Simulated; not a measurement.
The numbers below are computed, except where a source is named.
Species: No. Configuration: [Xe] 4f14 5d10 5f14 6s1 6p6 7s2 6f1 (not the ground configuration).

Code: a radial shooting solver on a logarithmic mesh with Libxc functionals. Model: Dirac Kohn-Sham, SOGGA, spin-unpolarised, spherical densities, finite nucleus; open shells fill j = l - 1/2 first; Fermi nuclear charge, rms radius 5.9 fm (estimated from 0.836 A^(1/3) + 0.57 fm).

Energy parts (eV):
| part | energy |
|---|---|
| total | -999960.71 |
| kinetic | 1305769.63 |
| electron-nucleus | -2656794.98 |
| Hartree | 366668.15 |
| exchange-correlation | -15603.51 |

Orbitals (lengths in bohr, moments of r in powers of bohr; r(max) is where P^2 peaks):
orbital	occ.	eigenvalue (eV)	r(max)	<r>
1s1/2	2	-149433.2	0.006639	0.01163
2s1/2	2	-29078.01	0.04115	0.04786
2p1/2	2	-28194.95	0.02831	0.03805
2p3/2	4	-21712.08	0.03865	0.04974
3s1/2	2	-7576.705	0.1170	0.1254
3p1/2	2	-7160.140	0.1074	0.1169
3p3/2	4	-5626.718	0.1277	0.1378
3d3/2	4	-4971.006	0.09729	0.1180
3d5/2	6	-4681.010	0.1025	0.1240
4s1/2	2	-2045.040	0.2592	0.2701
4p1/2	2	-1848.862	0.2540	0.2666
4p3/2	4	-1428.845	0.2921	0.3061
4d3/2	4	-1119.554	0.2785	0.2992
4d5/2	6	-1045.872	0.2889	0.3103
4f5/2	6	-638.1060	0.2400	0.2921
4f7/2	8	-617.3964	0.2444	0.2974
5s1/2	2	-480.1755	0.5249	0.5463
5p1/2	2	-397.8104	0.5342	0.5611
5p3/2	4	-287.0675	0.6095	0.6440
5d3/2	4	-166.6496	0.6424	0.7007
5d5/2	6	-150.4080	0.6657	0.7288
6s1/2	1	-73.9565	1.097	1.201
6p1/2	2	-48.9829	1.183	1.329
6p3/2	4	-31.6669	1.402	1.605
5f5/2	6	-17.7737	0.7769	1.010
5f7/2	8	-15.3674	0.7939	1.046
7s1/2	2	-9.5089	2.816	3.218
6f5/2	1	-0.4103	17.18	17.21
6f7/2	0	-0.4102	17.19	17.22

The highest occupied level is 6f5/2 at -0.410 eV. The density falls to 0.001 e/bohr^3 at r = 4.60 bohr. The electron density at the nucleus is 1.447e+07 e/bohr^3.

The run behind this took 0.28 s of wall time on one thread (processor not recorded).
